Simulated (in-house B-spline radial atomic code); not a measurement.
## Removing one electron from Mc CIV (Mc103+)

Closed shell [Ne] 3s2. Computed with a B-spline radial code for spherical atoms: Koopmans values of Dirac-Hartree-Fock plus a diagonal self-energy, in second order or with its direct term screened (direct RPA, with the hole-particle interaction, or full time-dependent Hartree-Fock), linearised in energy; no-pair Dirac-Coulomb Hamiltonian, finite nucleus. Shifts add to the Koopmans value (the ΔSCF shift is orbital relaxation alone); the final value takes TDHF screening with Breit and QED.

The configuration is carried over from the isoelectronic series.

Command:
```bash
python run_mb.py task.json out
```
Settings (nuclear radius in fm, box in bohr, cutoff in hartree):
```
basis_form          2
Z                   115
core_configuration  [Ne] 3s2
rms_radius          6.10357
mass_number         290
speed_of_light      137.036
box_radius          1.544
lmax                7
intervals           54
virtual_cutoff      52900.0
```

Cost of the run: 2.7 s on 1 thread of Intel(R) Xeon(R) Platinum 8488C, with other jobs on the host.

Energies in eV:

```
subshell  Koopmans  ΔSCF shift  second order  direct RPA  hole-particle  TDHF  Breit + QED  final
   3s1/2  21738.42      -0.437             ?           ?              ?     ?            ?      ?
```

Question: What does the self-energy do to 3s1/2?

Answer: It shifts the removal energy by 4.212 eV in second order, 3.766 with direct RPA, 4.196 with the hole-particle term and 4.162 with TDHF screening (quasi-particle weight 0.997); Breit and QED add -67.059 eV. The final value is 21675.53 eV.
